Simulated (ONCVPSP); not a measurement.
Es (Z = 99), ONCV: configuration errors across variants

- Element: einsteinium (Es)
- Generator: ONCVPSP 4.0.1
- Type: optimised norm-conserving Vanderbilt (ONCV)
- Functional: PBE
- Relativity: scalar-relativistic
- Frozen core: [Xe] 4f14 5d10
- Valence charge: 21
- Reference configuration: 5f11 6s2 6p6 7s2
- Partial waves: 6s+7s: rc 2.40 bohr, ncon 5, nbas 9, qcut 3.8 1/bohr, 2 projectors; 6p: rc 2.25 bohr, ncon 5, nbas 9, qcut 5.1 1/bohr, 1 projector; d scattering state at 0.11 Ha: rc 2.50 bohr, ncon 5, nbas 8, qcut 4.2 1/bohr, 2 projectors, debl 3 Ha; 5f: rc 1.20 bohr, ncon 4, nbas 9, qcut 12.1 1/bohr, 1 projector
- Local potential: polynomial inside 0.80 bohr (lpopt 4, dvloc0 6 Ha)
- Core correction: none

In the d channel the program set the typed energies aside and used 0.050, 3.050 Ha.

All-electron excitation energies from the reference (eV): (1) 5f11 6s2 6p6 7s1 6.664; (2) 5f11 6s2 6p6 7s0 19.143; (3) 5f10 6s2 6p6 7s0 45.491; (4) 5f11 6s1 6p6 7s2 63.858.

1 further variants failed, have other tests or too few solved ones, and are left out.

A true bound ghost makes a file unfit for plane-wave use even where its test errors are small: the radial tests pick states by their node count and pass the ghost by.

Errors AE − PS in meV (a dash: test not solved or not reliable):

| change | (1) | (2) | (3) | (4) | bound ghosts | GHOST(+) flags above zero |
| --- | --- | --- | --- | --- | --- | --- |
| base | -4.7 | -11 | +30 | -182 | s, p | d |
| local potential polynomial inside 0.80 bohr (lpopt 4, dvloc0 9.5 Ha) | -4.7 | -11 | +13 | -192 | s, p | d |
| d: ncon 4, nbas 7 | -4.7 | -11 | +30 | -182 | s, p | d |
| f: qcut 13.2 | -4.7 | -11 | +29 | -183 | s, p | d |
| d: qcut 6.5 | -4.7 | -11 | +30 | -182 | s, p | d |

Problem. Give the same row for: p: rc 2.56.

Solution. -4.7, -11, +49, -170; bound ghosts: s, p; GHOST(+) flags above zero: d.

Timing: 6 timed runs behind this took 6.3 to 7.2 s of wall time each (median 6.4 s), on one thread (processor not recorded).
